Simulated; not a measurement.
C$_{6}$H$_{17}$N$_{2}$Si (SMILES [CH2]N(C)[Si](C)(C)N(C)C), doublet, at a GFN2-xTB geometry. Base run: R2SCAN/3-21G run with an electronic-structure code.

Geometry (Å):
```xyz
26

C      1.9989    -0.6122     1.3714
N      1.4829    -0.3822     0.1149
C      2.0500    -1.2000    -0.9294
Si     0.0271     0.5439    -0.1510
C      0.0482     2.0196     1.0641
C      0.0105     1.1792    -1.9426
N     -1.3361    -0.5142     0.0424
C     -1.3864    -1.4553     1.1380
C     -2.6519    -0.1862    -0.4538
H      2.9566    -1.0916     1.4421
H      1.6677     0.0218     2.1669
H      3.1401    -1.1225    -0.9147
H      1.6848    -0.8704    -1.8969
H      1.7816    -2.2523    -0.7952
H     -0.1615     1.6958     2.0791
H     -0.7132     2.7466     0.7964
H      1.0038     2.5341     1.0738
H      0.9898     1.5361    -2.2423
H     -0.6769     2.0119    -2.0429
H     -0.2989     0.4136    -2.6459
H     -1.9555    -1.0589     1.9876
H     -1.8672    -2.3814     0.8094
H     -0.3768    -1.6795     1.4721
H     -2.5662     0.4879    -1.3001
H     -3.1632    -1.0973    -0.7778
H     -3.2682     0.2945     0.3159
```
Charge 0, spin multiplicity 2.
Orbitals are unrestricted.
All else is at the program's defaults.
Base energy -634.18671 Eh.

Variants of this job, named by their change:

```tsv
change	ΔE vs base (µEh)
base	0.0
point_charge = charge:-1.0 position_ang:-1.1985, -4.502, 4.5792	10.5
final_grid = 6, 12, 29	1641
nuclear_model = gaussian	159
final_grid = 4, 8, 17	-5478
point_charge = charge:1.0 position_ang:3.6916, -1.4348, -5.1437	-661
accuracy = high	-2.2
final_grid = 10, 20, 41	77.8
lower_state_search = full	0.0
fitting.mean_field = def2-universal-JKFIT	-536
fitting.mean_field = cc-pVTZ-JKFIT	-371
```
